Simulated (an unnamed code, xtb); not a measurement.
Two structures of C2H7FGaN

Structure X is `[CH3][Ga]([NH2])[CH2]F`, a singlet and structure Y is a singlet given by its coordinates. Both are isolated molecules in the gas phase, relaxed with B3LYP-D3(BJ)/def2-SVP; the shapes shown needn't be the lowest conformers.

X (Å):

```xyz
12

C     0.0016    1.0194    1.1720
C     0.1680   -2.2917   -0.0217
F     0.7619   -2.5279    1.2188
Ga   -0.3246   -0.3607   -0.1977
N    -1.1366    0.1174   -1.7629
H    -0.3440    2.0111    0.8439
H    -0.5194    0.7553    2.1061
H     1.0773    1.0781    1.4023
H    -1.3494   -0.5128   -2.5292
H    -1.4366    1.0631   -1.9772
H    -0.7192   -2.9450   -0.1167
H     0.8750   -2.6007   -0.8140
```

Y (Å):

```xyz
12

C    -0.7781    2.5336    0.5673
C    -0.0865   -0.4734    2.4316
F     1.5928    0.4986    0.0345
Ga    0.1174    0.8351    0.9805
N     0.9682    0.3587    3.0901
H    -1.3185    2.4372   -0.3876
H    -0.0279    3.3310    0.4578
H    -1.4972    2.8163    1.3501
H    -1.0335   -0.3677    2.9777
H     0.1635   -1.5398    2.3290
H     0.8566    0.4759    4.0970
H     1.9019   -0.0077    2.9089
```

Close contacts (Å): C1–Ga4 1.96, C2–Ga4 1.96, C2–N5 1.50, F3–Ga4 1.78, Ga4–N5 2.32, C1–H6 1.10, C1–H7 1.10, C1–H8 1.10, C2–H9 1.10, C2–H10 1.10, N5–H11 1.02, N5–H12 1.02.

Task: Estimate which is lower in electronic energy at CCSD(T)/def2-SVP + ΔMP2/def2-TZVPP, and by roughly how much.

Result: The CCSD(T)/def2-SVP + ΔMP2/def2-TZVPP calculation puts structure Y lower, by 0.801 eV.

How the difference moves with the method:

| level | geometry | E(Y) − E(X) (eV) | departure from the last row (eV) | job, with rough time for the two |
| --- | --- | --- | --- | --- |
| B3LYP-D3(BJ)/def2-SVP | B3LYP-D3(BJ)/def2-SVP | −0.844 | −0.042 | optimisation, 8.4 min |
| HF/def2-SVP | B3LYP-D3(BJ)/def2-SVP | −0.846 | −0.044 | part of the CCSD(T) run |
| MP2/def2-SVP | B3LYP-D3(BJ)/def2-SVP | −1.004 | −0.203 | part of the CCSD(T) run |
| CCSD(T)/def2-SVP | B3LYP-D3(BJ)/def2-SVP | −0.942 | −0.141 | single point |
| CCSD(T)/def2-SVP + ΔMP2/def2-TZVPP | B3LYP-D3(BJ)/def2-SVP | −0.801 |  | single point, 2.4 min |

The levels shown agree on the order. The largest departure from CCSD(T)/def2-SVP + ΔMP2/def2-TZVPP is that of MP2/def2-SVP, 0.203 eV. A small imaginary or near-zero mode remains, so no thermal terms are given. Levels run at GFN2-xTB geometries aren't shown. The last row adds to CCSD(T) the change of the MP2 difference between the two basis sets, here +0.141 eV, a large step that makes the value less sure.

The correlated steps freeze 13 core orbitals; the filled d shell of Ga is correlated, in a basis made for valence electrons. Codes used: unnamed code, xtb 6.7.1; the last row on 2 threads of AMD EPYC (Zen 3) on a shared host.

Wall time of the runs with 12 atoms in the input: unnamed code (10 runs), 0.81 s to 4.8 min each. They ran on 2 threads of AMD EPYC (Zen 3). Each time covers all that its run computed. The machines were shared, and the unnamed code was a development build.
